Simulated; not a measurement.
Start from `F[SiH2]C(F)[SiH3]` and change one atom or group to get `F[CH]([SiH3])[SnH3]`.

PBE0-D4/def2-TZVP geometries, multiplicity 1. Each molecule was computed in one conformer, which needn't be the lowest.

Elements past krypton have def2 core potentials.

```
                                          property  `F[SiH2]C(F)[SiH3]`
                HOMO energy (PBE0/def2-TZVPP) / eV                -8.53
              HOMO–LUMO gap (PBE0/def2-TZVPP) / eV                 8.00
  size of the dipole moment (B3LYP/def2-TZVPP) / D                 0.43
size of the dipole moment (ωB97M-V/def2-TZVPP) / D                 0.44
               HOMO energy (B3LYP/def2-TZVPP) / eV                -8.31
             HOMO energy (ωB97M-V/def2-TZVPP) / eV               -10.76
```

**Question.** What does the change do to each property? (Estimate.)

**Answer.** The program gave:
```tsv
property	`F[CH]([SiH3])[SnH3]`	shift
HOMO energy (PBE0/def2-TZVPP) / eV	-7.84	0.69
HOMO–LUMO gap (PBE0/def2-TZVPP) / eV	7.65	-0.35
size of the dipole moment (B3LYP/def2-TZVPP) / D	1.31	0.88
size of the dipole moment (ωB97M-V/def2-TZVPP) / D	1.33	0.89
HOMO energy (B3LYP/def2-TZVPP) / eV	-7.64	0.67
HOMO energy (ωB97M-V/def2-TZVPP) / eV	-9.99	0.77
```

With PBE0 the HOMO rises by 0.69 eV and the LUMO rises by 0.33 eV, so the gap narrows by about 0.36 eV. PBE moves the HOMO by 0.52 eV and ωB97M-V by 0.77 eV. Dipoles are sizes alone; their direction can turn.

B3LYP here is the variant with VWN-RPA as its local correlation; programs differ in this.

Positive LUMOs are unbound, so they and the gaps depend on the basis.

Wall-clock times of runs on species here (11 atoms): PBE0-D4/def2-TZVPP single point (2 runs), 2.6 to 3.3 s each; wB97M-V/def2-TZVPP single point (2 runs), 9.5 to 14 s each; B97M-V/def2-TZVPP single point, 27 s; PBE0-D4/def2-TZVP relaxation (2 runs), 26 to 33 s each; PBE0-D4/def2-TZVP vibrational analysis, 6.5 min. They ran on 4 threads of Arm Neoverse V1 or Arm Neoverse V2 (where recorded). Some hosts were shared with other jobs. The program was a development build.
